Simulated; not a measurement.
Isolated molecules relaxed with PBE0-D4/def2-TZVP; ΔE leaves out vibrations. CCSD(T)/CBS adds triple-zeta CCSD(T) − MP2 to the extrapolated MP2 energy (def2 sets, frozen cores). This one scheme is used for every species. Each species was taken in one conformer, which may not be the lowest.

Consider the substitution at a C–Si bond: `[SiH3]OC[SiH2]S` + NH₃ → `NCO[SiH3]` + `[SiH3]S`.

`[SiH3]OC[SiH2]S`:

Z-matrix (Å, degrees):
```
Si
O 1 1.648
H 1 1.481 2 106.3
H 1 1.489 2 110.5 3 -120.1
H 1 1.489 2 110.4 3 120.1
C 2 1.422 1 121.1 3 -179.0
Si 6 1.887 2 107.6 1 178.6
H 6 1.100 2 110.9 1 -61.0
H 6 1.098 2 111.0 1 58.2
S 7 2.132 6 109.8 2 -58.1
H 7 1.485 6 108.7 2 64.4
H 7 1.485 6 110.4 2 -174.9
H 10 1.345 7 92.5 6 51.9
```

NH₃:

Cartesian coordinates in Å:
```
N 0.198 0.184 0.078
H 0.354 -0.159 -0.862
H 0.174 -0.623 0.689
H -0.726 0.597 0.095
```

`NCO[SiH3]`:

Z-matrix (Å, degrees):
```
C
O 1 1.428
N 1 1.417 2 112.7
H 1 1.096 2 109.0 3 -120.9
H 1 1.096 2 109.0 3 120.9
Si 2 1.643 1 123.3 3 179.9
H 3 1.012 1 111.2 2 60.4
H 3 1.012 1 111.2 2 -60.3
H 6 1.481 2 106.7 1 -179.9
H 6 1.491 2 111.1 1 -59.9
H 6 1.491 2 111.1 1 60.1
```

`[SiH3]S`:

```xyz
6

Si    0.354   -0.068    0.386
S    -1.586    0.043   -0.505
H     1.177   -1.141   -0.226
H     0.099   -0.377    1.813
H     1.083    1.220    0.269
H    -1.127    0.322   -1.737
```

```tsv
species	MP2/def2-QZVPP energy (Eh)
`[SiH3]OC[SiH2]S`	-1093.86317
NH₃	-56.47584
`NCO[SiH3]`	-461.12847
`[SiH3]S`	-689.19666
```

(1) Work out ΔE.

Largest T1 diagnostic among the species: 0.012.

Answers

(1) ΔE = (-461.12847) + (-689.19666) − (-1093.86317) − (-56.47584) = 0.01388 Eh = +36.4 kJ/mol. CCSD(T)/CBS gives +34.0 kJ/mol.

In def2-TZVPP, CCSD(T) changes the Hartree–Fock value by +15.8 kJ/mol (the triples alone add +1.8 kJ/mol) and MP2 changes it by +19.8 kJ/mol. Leaving LDA and LC-ωPBE aside and taking each functional with its dispersion term where it has one, the values, not all of them listed here, spread over 5.4 kJ/mol, from B2PLYP to BLYP-D4.

Wall times of runs on species here (4 to 13 atoms): BLYP-D4/def2-TZVPP single point (4 runs), 0.46 to 3.5 s each on 2 to 4 threads; PBE0-D4/def2-TZVPP single point (4 runs), 0.46 to 6 s each on 2 to 4 threads; CCSD(T)/def2-QZVPP single point, 10 s on 2 threads; PBE0-D4/def2-TZVP relaxation (4 runs), 2.4 to 72 s each on 2 to 4 threads; PBE0-D4/def2-TZVP vibrational analysis (4 runs), 7.5 s to 4.9 min each on 2 to 4 threads; CCSD(T)/def2-TZVPP single point (4 runs), 1.6 s to 7.1 min each on 2 to 4 threads. They ran on AMD EPYC 7R13 or Arm Neoverse V2 (where recorded). Some hosts were shared, and the program was a development build.
